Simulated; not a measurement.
All-electron atom: the rhodium ion Rh3+ in [Kr] 4d6.

All-electron calculation, Dirac Kohn-Sham, PBE, spin-unpolarised, spherical densities, finite nucleus; open shells are shared between the two j in proportion to 2j + 1; Fermi nuclear charge, rms radius 4.4945 fm. Program: a radial shooting solver on a logarithmic mesh with Libxc functionals.

Energy parts (eV):
total: -130145.405
kinetic: 135681.519
electron-nucleus: -313558.196
Hartree: 51477.651
exchange-correlation: -3746.380

Orbitals (lengths in bohr, moments of r in powers of bohr; <r^-3> diverges for s and p1/2):
[
 {"orbital": "1s1/2", "occ.": "2", "eigenvalue (eV)": "-23062.31", "<r^-3>": "-", "<r^4>": "5.367e-06"},
 {"orbital": "2s1/2", "occ.": "2", "eigenvalue (eV)": "-3374.427", "<r^-3>": "-", "<r^4>": "0.0009678"},
 {"orbital": "2p1/2", "occ.": "2", "eigenvalue (eV)": "-3127.039", "<r^-3>": "-", "<r^4>": "0.0006351"},
 {"orbital": "2p3/2", "occ.": "4", "eigenvalue (eV)": "-2982.425", "<r^-3>": "3021", "<r^4>": "0.0007233"},
 {"orbital": "3s1/2", "occ.": "2", "eigenvalue (eV)": "-633.2883", "<r^-3>": "-", "<r^4>": "0.04691"},
 {"orbital": "3p1/2", "occ.": "2", "eigenvalue (eV)": "-536.4666", "<r^-3>": "-", "<r^4>": "0.04723"},
 {"orbital": "3p3/2", "occ.": "4", "eigenvalue (eV)": "-511.5803", "<r^-3>": "527.9", "<r^4>": "0.05247"},
 {"orbital": "3d3/2", "occ.": "4", "eigenvalue (eV)": "-340.2060", "<r^-3>": "79.66", "<r^4>": "0.04991"},
 {"orbital": "3d5/2", "occ.": "6", "eigenvalue (eV)": "-335.2969", "<r^-3>": "75.38", "<r^4>": "0.05161"},
 {"orbital": "4s1/2", "occ.": "2", "eigenvalue (eV)": "-118.4775", "<r^-3>": "-", "<r^4>": "1.715"},
 {"orbital": "4p1/2", "occ.": "2", "eigenvalue (eV)": "-88.7965", "<r^-3>": "-", "<r^4>": "2.419"},
 {"orbital": "4p3/2", "occ.": "4", "eigenvalue (eV)": "-84.7822", "<r^-3>": "85.28", "<r^4>": "2.694"},
 {"orbital": "4d3/2", "occ.": "2.4", "eigenvalue (eV)": "-39.7980", "<r^-3>": "8.173", "<r^4>": "8.470"},
 {"orbital": "4d5/2", "occ.": "3.6", "eigenvalue (eV)": "-39.3069", "<r^-3>": "7.684", "<r^4>": "8.789"},
 {"orbital": "5s1/2", "occ.": "0", "eigenvalue (eV)": "-29.6774", "<r^-3>": "-", "<r^4>": "66.30"},
 {"orbital": "5p1/2", "occ.": "0", "eigenvalue (eV)": "-22.9939", "<r^-3>": "-", "<r^4>": "115.3"},
 {"orbital": "5p3/2", "occ.": "0", "eigenvalue (eV)": "-22.4575", "<r^-3>": "11.50", "<r^4>": "124.9"}
]

The highest occupied level is 4d5/2 at -39.307 eV. Summed over all electrons, <r^2> = 26.36 bohr^2, which gives a Langevin (diamagnetic) susceptibility term of -20.9 x 10^-6 cm^3/mol. The density falls to 0.001 e/bohr^3 at r = 3.18 bohr. The electron density at the nucleus is 1.21e+05 e/bohr^3. For comparison, the ionisation energy in NIST's Atomic Spectra Database is 42 eV (theoretical). In exact Kohn-Sham theory the highest level is minus the ionisation energy, but local and semilocal functionals leave it too shallow, through self-interaction and a potential that decays too fast; potentials with the right tail come closer.

Beside tabulated values, note that spin-unpolarised runs miss the spin-polarisation part of the exchange energy of open shells.

Run time: the calculation behind this took 0.12 s of wall time on one thread (processor not recorded).
